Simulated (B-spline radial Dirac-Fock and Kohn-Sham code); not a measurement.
These are calculated numbers from a radial finite-basis atomic code; the model is Dirac-Fock energy differences between relaxed states, corrected for Breit and QED terms. No correlation.

Question: Identify the element and charge state from the binding energies below (tabulated ground configuration; the least bound level is included).

```csv
level,binding energy (eV)
2s,24689.4
2p1/2,23845.4
3d3/2,5520.1
3d5/2,5323.2
4s,2993.0
4d3/2,2257.0
4f,1855.6
```

Answer: Pu⁴⁰⁺: Z = 94 with 54 electrons, [Kr] 4d10 4f8.
